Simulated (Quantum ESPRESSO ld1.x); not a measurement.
Values are calculated unless marked as measured or tabulated.
Problem. Ionisation of the lawrencium ion Lr+, [Rn] 5f14 7s2, to Lr2+, [Rn] 5f14 7s1, under several functionals. Scalar-relativistic Kohn-Sham, spin-polarised, spherical densities, point nucleus; open shells are filled with parallel spins first; ld1.x of Quantum ESPRESSO 7.5. Known Delta-SCF values: LDA (Slater exchange, Perdew-Zunger correlation) 14.971 eV; LDA (Slater exchange, VWN5 correlation) 14.946 eV. What does exchange-only LDA give, and what is its highest occupied eigenvalue?

Solution. 13.713 eV by Delta-SCF; the 7s eigenvalue is -10.727 eV. NIST: 14.54 eV (theoretical).

Beside tabulated values, note that scalar-relativistic runs lack spin-orbit coupling.

Time and hardware: 12 timed runs behind this needed 1.4 to 9.1 s of wall time each (median 1.8 s), on one thread (processor not recorded).
